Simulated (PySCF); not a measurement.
**Working out the ionisation energy of Ra**

Ra [Rn] 7s2 (1S) → Ra⁺ [Rn] 7s1 (2S). Computed with PySCF 2.14 in ANO-RCC-VTZP (9s8p5d3f2g, 97 functions), with the spin-free X2C one-electron Hamiltonian (Gaussian nucleus). Frozen: [Xe] 4f14 5d10. Energies in hartree (1 hartree = 27.21139 eV):

| part | Ra (lower) | Ra⁺ (upper) |
| --- | --- | --- |
| UHF | -24973.517442 | -24973.358357 |
| MP2 opposite-spin | -0.133768 | -0.111849 |
| MP2 same-spin | -0.046449 | -0.040194 |

Problem. What does Hartree-Fock give?

Solution. (-24973.358357) − (-24973.517442) = 0.159085 hartree = 4.329 eV.

Problem. What do MP2 and SCS-MP2 (6/5 opposite-spin, 1/3 same-spin) give?

Solution. The opposite-spin parts differ by 0.596 eV and the same-spin parts by 0.170 eV. MP2: 4.329 + (0.596) + (0.170) = 5.095 eV. SCS-MP2: 4.329 + 1.2 × (0.596) + (0.170)/3 = 5.101 eV.

Measured between the centres of the two terms (NIST): 5.278 eV, so MP2 (valence and next inner shell) is off by -0.183 eV.

What remains against the reference includes basis incompleteness, the frozen core and correlation beyond second order.
